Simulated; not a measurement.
Two isomers of C3H8BCl: A = `CB(C)CCl`, B = `BC(C)(C)Cl`.

Calculated with an electronic-structure code (gas phase, PBE0-D4/def2-TZVP geometries, no zero-point term in ΔE). CBS: MP2 limit from def2 TZ/QZ plus the TZ coupled-cluster correction, frozen cores. Functionals use def2-TZVPP. B3LYP here is the variant with VWN-RPA as its local correlation; programs differ in this. Each species was taken in one conformer, which may not be the lowest. Close contacts that the SMILES don't draw, and that count in the energies: Cl···B 2.09 Å in `BC(C)(C)Cl`.

Which is lower in electronic energy at CCSD(T)/CBS, and by how much? (Best estimate.)

The calculation gave: A, by 69.5 kJ/mol.

Give E(B) − E(A) in kJ/mol with MP2/def2-TZVPP, PBE0-D4, B3LYP, B3LYP-D4, r2SCAN-D4, PBE-D4, CCSD/def2-TZVPP. (An estimate is asked.)

Computed: MP2/def2-TZVPP 64.8, PBE0-D4 70.3, B3LYP 78.0, B3LYP-D4 74.3, r2SCAN-D4 70.6, PBE-D4 66.2, CCSD/def2-TZVPP 74.1. None reverses the order clearly.

Largest T1 diagnostic: 0.011.

From PBE to PBE0 (25 % exact exchange), in def2-TZVPP and without D4, E(B) − E(A) moves by +3.5 kJ/mol. The D4 term adds −3.7 kJ/mol with B3LYP and −1.6 kJ/mol with PBE0; it sums over pairs of atoms, weighted by their polarisabilities, and B3LYP, whose exchange is more repulsive, gets the larger term.

Wall-clock times of runs on species here (13 atoms): PBE-D4/def2-TZVPP single point (2 runs), 2.4 to 2.9 s each; CCSD(T)/def2-TZVPP single point (2 runs), 2.2 to 3.4 min each. They ran on 4 threads of Arm Neoverse V1 or Intel Xeon Platinum 8488C. The hosts were shared, so the times are rough. The program was a development build.
